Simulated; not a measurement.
Reactions of AlFH2S (`[F][AlH][SH]`).

Isolated molecules relaxed with PBE0-D4/def2-TZVP; ΔE leaves out vibrations. CCSD(T)/CBS adds triple-zeta CCSD(T) − MP2 to the extrapolated MP2 energy (def2 sets, frozen cores). This one scheme is used for every species. Functionals use def2-TZVPP. B3LYP here is the variant with VWN-RPA as its local correlation; programs differ in this. def2 core potentials past Kr. For Br, Sn outer-core shells are correlated without core-valence functions, which leaves a few kJ/mol of doubt a bond. Scalar relativity is left out up to krypton. One conformer a species, not always the lowest. Close contacts that the SMILES don't draw, and that count in the energies: H···Al 2.02 Å in `B[NH][Al]([F])[SH]`.

```
                                                                              reaction  CCSD(T)/CBS(def2) (eV)
                                          `[F][AlH][SH]` + HBr → `[SH][AlH][Br]` + H–F                    0.18
`[F][AlH][SH]` + `[OH][SnH]([F])[CH2]Cl` → `[F][Al]([SH])[Cl]` + `[CH3][SnH]([OH])[F]`                   -2.52
               `[F][AlH][SH]` + `[AlH2][S][SiH3]` → `[SiH3][S][AlH][SH]` + `[F][AlH2]`                    0.00
                    `[F][AlH][SH]` + `BN[SiH](F)F` → `B[NH][Al]([F])[SH]` + `F[SiH2]F`                   -0.03
                                      `[F][AlH][SH]` + `CCC` → `CC[CH2][AlH][F]` + H₂S                    1.32
                              `[F][AlH][SH]` + `O[SiH2]O` → `[F][AlH2]` + `O[SiH](O)S`                    0.55
                            `[F][AlH][SH]` + `BCOC(F)F` → `BC[O][Al]([F])[SH]` + `FCF`                       ?
                               `[F][AlH][SH]` + `OB(O)S` → `[F][Al]([SH])[SH]` + `OBO`                       ?
                      `[F][AlH][SH]` + `CC#CC[SiH3]` → `[F][Al]([SiH3])[SH]` + `CC#CC`                   -0.15
                      `[F][AlH][SH]` + `C=C(O)[SiH3]` → `C=C([SiH3])[O][AlH][F]` + H₂S                       ?
```

Task: Fill in the missing values. (An estimate is asked.)

Result: the program gave: `[F][AlH][SH]` + `BCOC(F)F` → `BC[O][Al]([F])[SH]` + `FCF`: -1.51 eV; `[F][AlH][SH]` + `OB(O)S` → `[F][Al]([SH])[SH]` + `OBO`: -0.63 eV; `[F][AlH][SH]` + `C=C(O)[SiH3]` → `C=C([SiH3])[O][AlH][F]` + H₂S: -0.22 eV.

Largest T1 diagnostic: 0.013, for `C=C([SiH3])[O][AlH][F]`.

Wall-clock times of runs on species here (2 to 13 atoms): PBE0-D4/def2-TZVPP single point (29 runs), 0.15 to 6 s each; PBE0-D4/def2-TZVP relaxation (29 runs), 0.6 s to 2.1 min each; CCSD(T)/def2-TZVPP single point (29 runs), 0.25 s to 5.6 min each; PBE0-D4/def2-TZVP vibrational analysis (25 runs), 1.2 s to 3.4 min each. They ran on 2 to 4 threads of various AMD EPYC, Arm Neoverse and Intel Xeon processors (where recorded). Some hosts were shared, and the program was a development build.
